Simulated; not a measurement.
Steps of a relaxation of C₃H₇ClSi, SMILES `[SiH3][C@H]1C[C@@H]1Cl` with RKS PBE0-D4/def2-TZVP.

```sh
$ dft run in.yaml --threads 4 --pin off --events-out ev --progress --plain --max-ram 10444MiB
```

```yaml
crystal:
  periodic: [false, false, false]
  atoms:
    - {symbol: Si, position_ang: [-0.911876, -0.849294, 1.225789]}
    - {symbol: C, position_ang: [0.330475, 0.274944, 0.370574]}
    - {symbol: C, position_ang: [1.060360, -0.147789, -0.902853]}
    - {symbol: C, position_ang: [0.001680, 0.910252, -0.962231]}
    - {symbol: Cl, position_ang: [0.462020, 2.598767, -1.259290]}
    - {symbol: H, position_ang: [-1.882898, -0.052065, 2.054007]}
    - {symbol: H, position_ang: [-1.674150, -1.604717, 0.167684]}
    - {symbol: H, position_ang: [-0.212553, -1.839705, 2.118214]}
    - {symbol: H, position_ang: [0.922231, 0.923308, 1.040234]}
    - {symbol: H, position_ang: [2.105030, 0.181010, -1.016090]}
    - {symbol: H, position_ang: [0.837091, -1.128788, -1.354938]}
    - {symbol: H, position_ang: [-0.960508, 0.678976, -1.447000]}
basis:
  gaussian: {orbitals: def2-TZVP}
hamiltonian: {xc: pbe0, dispersion: d4}
relax: {f_tol: 0.005, max_steps: 150}
```

Positions (Å) and forces (eV/Å) along the path, 5 of 5 steps:

```xyz
12
step=1 energy=-23615.1265 eV
Si   -0.912   -0.849    1.226    0.030    0.021   -0.091
C     0.330    0.275    0.371    0.118    0.237   -0.044
C     1.060   -0.148   -0.903    0.033    0.085   -0.072
C     0.002    0.910   -0.962   -0.106   -0.236    0.015
Cl    0.462    2.599   -1.259   -0.105   -0.520    0.103
H    -1.883   -0.052    2.054    0.219   -0.159   -0.183
H    -1.674   -1.605    0.168    0.165    0.163    0.219
H    -0.213   -1.840    2.118   -0.137    0.224   -0.196
H     0.922    0.923    1.040   -0.290   -0.351   -0.388
H     2.105    0.181   -1.016   -0.594   -0.171    0.082
H     0.837   -1.129   -1.355    0.089    0.557    0.265
H    -0.961    0.679   -1.447    0.577    0.151    0.288
12
step=2 energy=-23615.1752 eV
Si   -0.907   -0.845    1.214    0.084    0.066   -0.048
C     0.329    0.275    0.373   -0.004    0.040   -0.063
C     1.052   -0.147   -0.895   -0.053    0.052   -0.006
C    -0.003    0.901   -0.953    0.086    0.003    0.038
Cl    0.461    2.576   -1.252   -0.065   -0.248    0.046
H    -1.866   -0.051    2.033    0.040   -0.046   -0.041
H    -1.659   -1.592    0.163    0.042    0.041    0.050
H    -0.209   -1.822    2.097   -0.043    0.042   -0.042
H     0.919    0.915    1.030   -0.097   -0.098   -0.114
H     2.084    0.180   -1.007   -0.171   -0.041    0.018
H     0.830   -1.117   -1.338    0.023    0.149    0.080
H    -0.953    0.673   -1.430    0.157    0.040    0.081
12
step=3 energy=-23615.1813 eV
Si   -0.900   -0.840    1.210    0.007    0.012   -0.013
C     0.328    0.277    0.372   -0.013   -0.019    0.011
C     1.047   -0.147   -0.892   -0.013    0.002    0.006
C    -0.002    0.898   -0.949    0.023    0.062   -0.007
Cl    0.462    2.564   -1.249   -0.012   -0.042    0.005
H    -1.863   -0.055    2.025   -0.004    0.002    0.006
H    -1.646   -1.583    0.158   -0.003   -0.005   -0.011
H    -0.210   -1.819    2.091    0.006   -0.001    0.004
H     0.915    0.916    1.024    0.014    0.010    0.009
H     2.072    0.178   -1.008    0.015    0.002   -0.001
H     0.823   -1.114   -1.328   -0.004   -0.011   -0.003
H    -0.949    0.672   -1.422   -0.017   -0.012   -0.006
12
step=4 energy=-23615.1814 eV
Si   -0.900   -0.840    1.209    0.003    0.002   -0.001
C     0.328    0.278    0.373   -0.001   -0.001    0.011
C     1.046   -0.147   -0.891   -0.002   -0.007   -0.001
C    -0.002    0.898   -0.948    0.006    0.028   -0.009
Cl    0.462    2.562   -1.250   -0.003   -0.007    0.001
H    -1.863   -0.056    2.025   -0.003   -0.002    0.000
H    -1.644   -1.583    0.155    0.001    0.000   -0.002
H    -0.209   -1.818    2.090    0.000   -0.002    0.001
H     0.917    0.916    1.025    0.001    0.001    0.000
H     2.072    0.177   -1.007    0.001   -0.001   -0.001
H     0.821   -1.115   -1.326   -0.001   -0.002   -0.001
H    -0.950    0.672   -1.420   -0.002   -0.009    0.003
12
step=5 energy=-23615.1814 eV
Si   -0.899   -0.839    1.208   -0.001    0.001   -0.002
C     0.329    0.279    0.374    0.000    0.002    0.005
C     1.045   -0.148   -0.891    0.001    0.001   -0.001
C    -0.002    0.899   -0.948    0.000   -0.001    0.002
Cl    0.462    2.562   -1.252    0.001    0.000   -0.001
H    -1.866   -0.058    2.023   -0.001   -0.001    0.000
H    -1.640   -1.582    0.152    0.000    0.000    0.001
H    -0.209   -1.818    2.090    0.000    0.000   -0.001
H     0.919    0.917    1.026    0.000   -0.001   -0.002
H     2.072    0.175   -1.008    0.000    0.001   -0.001
H     0.818   -1.115   -1.324   -0.001   -0.001   -0.001
H    -0.951    0.672   -1.417    0.000   -0.001    0.000
```

It took 16 s on 4 threads of an Intel Xeon Platinum 8488C on a shared host, with 0.61 GiB of host memory at the peak.
